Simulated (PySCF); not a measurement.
# Finite-field polarisability of O+ (oxygen, charge +1)

[He] 2s2 2p3, high-spin 4S determinant. All numbers are calculated (PySCF 2.14, the non-relativistic Hamiltonian (point nucleus), in aug-cc-pVQZ (6s5p4d3f2g, 80 functions)). Frozen: 1s2. Energy changes in a uniform field (μhartree):

```json
{"axis": "x", "F (au)": "0.0087", "HF": "-99.688", "MP2": "-96.355", "CCSD": "-96.651", "CCSD(T)": "-96.760"}
{"axis": "x", "F (au)": "0.0174", "HF": "-398.790", "MP2": "-385.483", "CCSD": "-386.664", "CCSD(T)": "-387.102"}
```

Problem. Derive α along x at CCSD(T) from the two fields.

Solution. With ΔE = −αF²/2 − γF⁴/24, α = −(16 ΔE(F) − ΔE(2F))/(6F²) = 2.557 bohr³.

Problem. And the mean polarisability at each level?

Solution. HF 2.634, MP2 2.546, CCSD 2.554, CCSD(T) 2.557 bohr³.
